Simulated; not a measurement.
Correlation energies from several functionals, in hartree. Species: Li2+ 1s1; Sr [Kr] 5s2. Method: non-relativistic Kohn-Sham, LDA (Slater exchange, Perdew-Wang correlation), spin-polarised, spherical densities, point nucleus; computed with a radial shooting solver on a logarithmic mesh with Libxc functionals. Every spin shell is full or empty, so the densities are truly spherical. Functionals are evaluated on that one density, not self-consistently.

functional,Li2+,Sr
PW92,-0.034012,-3.4412
VWN5,-0.033947,-3.4563
PZ,-0.034136,-3.4396
Wigner,0,-1.9977
PBEsol,-0.0085738,-2.1131
PW91,-0.0076928,-2.0045
AM05,-0.029701,-3.1804
revTPSS,0,-1.8815
r2SCAN,0,-1.8731
B95,0,-2.2309
Tao-Mo,0,-1.7675

Run times: of two timed runs behind this, the shorter took 0.06 s of wall time and the longer 0.17 s, on one thread (processor not recorded).
